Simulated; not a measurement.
Mulliken charges of CH₅ClNSi (`CN[SiH]Cl`) radical from B3LYP/def2-TZVPP (PBE0-D4/def2-TZVP geometry).

```csv
atom,x (Å),y (Å),z (Å),charge (e)
C1,0.283,0.768,-0.942,-0.167
N2,0.452,-0.346,-0.036,-0.257
Si3,-0.267,-0.519,1.502,0.327
Cl4,-2.324,-0.300,1.329,-0.263
H5,0.165,0.419,-1.971,0.100
H6,-0.624,1.316,-0.680,0.093
H7,1.122,1.472,-0.909,0.101
H8,1.238,-0.942,-0.248,0.129
H9,0.044,-1.913,1.937,-0.064
```

**Question.** By hand: the dipole of these point charges (1 e Å = 4.8032 D).

**Answer.** Σ q r = (0.589, 0.184, -0.200) e Å, of length 0.649 e Å = 3.12 D.

**Question.** How does the dipole of the full density compare? (Estimate.)

**Answer.** The calculation gave: (0.465, 0.031, -0.298) e Å, 2.66 D; the point charges give 1.17 times that, at 19° from its direction.

Point charges leave out the atoms' own dipoles, such as those of lone pairs, and Mulliken's split depends on the basis, so the two needn't agree.

B3LYP here is the variant with VWN-RPA as its local correlation; programs differ in this.

Wall-clock times of runs on this molecule (9 atoms): PBE0-D4/def2-TZVPP single point, 3.6 s; PBE0-D4/def2-TZVP relaxation, 40 s; PBE0-D4/def2-TZVP vibrational analysis, 1.7 min. They ran on 4 threads of Arm Neoverse V2. The hosts were shared, and the program was a development build.
